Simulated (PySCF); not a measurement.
C4H9 (SMILES [CH2-]CCC), charge -1, singlet, geometry from GFN2-xTB (in this run its highest filled SCF level lies above zero, so its values depend strongly on the basis, on diffuse functions most of all); M06L/6-31G* in PySCF.

This input is right and runs as meant.

PySCF was given this input:
```python
from pyscf import gto, scf, dft

mol = gto.Mole()
mol.atom = '''
    C     0.829510    1.915796   -0.015732
    C     0.742410    0.401183   -0.007432
    C    -0.678388   -0.249852    0.006200
    C    -0.659896   -1.778116    0.013801
    H    -1.670383   -2.200601    0.023291
    H     0.231848    2.281219    0.875870
    H     0.218913    2.272219   -0.902196
    H    -0.130482   -2.145303    0.893931
    H    -0.143316   -2.154232   -0.870177
    H     1.262612   -0.001503   -0.894548
    H     1.275493    0.007459    0.876054
    H    -1.229672    0.098869   -0.874319
    H    -1.216828    0.107805    0.891071
'''
mol.basis = '6-31g*'
mol.charge = -1
mol.spin = 0
mol.verbose = 4
mol.build()

mf = dft.RKS(mol)
mf.xc = 'm06l'
mf.kernel()
mf.analyze()
```

It converges to -157.70889 Eh.

Edit:
```diff
 mf = dft.RKS(mol)
-mf.xc = 'm06l'
+mf.xc = 'm0l6'
 mf.kernel()
```

Problem. Predict the outcome of the edited job.

Solution. The functional is misspelt as m0l6. The program stops before any SCF cycle: `KeyError: "LibXCFunctional: name 'M0L6' not found."`.

Edit:
```diff
 mf.xc = 'm06l'
+mf.max_cycles = 200
+mf.conv_tol = 1e-2
 mf.kernel()
```

Problem. Predict the outcome of the edited job.

Solution. mf.max_cycles is no attribute (max_cycle is), and conv_tol is loose. The run ends without an error, but with the wrong result: -157.70399 Eh against -157.70889 Eh for the correct input (3.07 kcal/mol).

Edit:
```diff
 mol.basis = '6-31g*'
-mol.charge = -1
 mol.spin = 0
```

Problem. What does the program do after this edit?

Solution. The charge was left out. The program stops before any SCF cycle: `RuntimeError: Electron number 33 and spin 0 are not consistent`.

Edit:
```diff
 mol.basis = '6-31g*'
-mol.charge = -1
+mol.charge = 0
 mol.spin = 0
```

Problem. What happens when this is run?

Solution. The charge was typed as 0. The program stops before any SCF cycle: `RuntimeError: Electron number 33 and spin 0 are not consistent`.
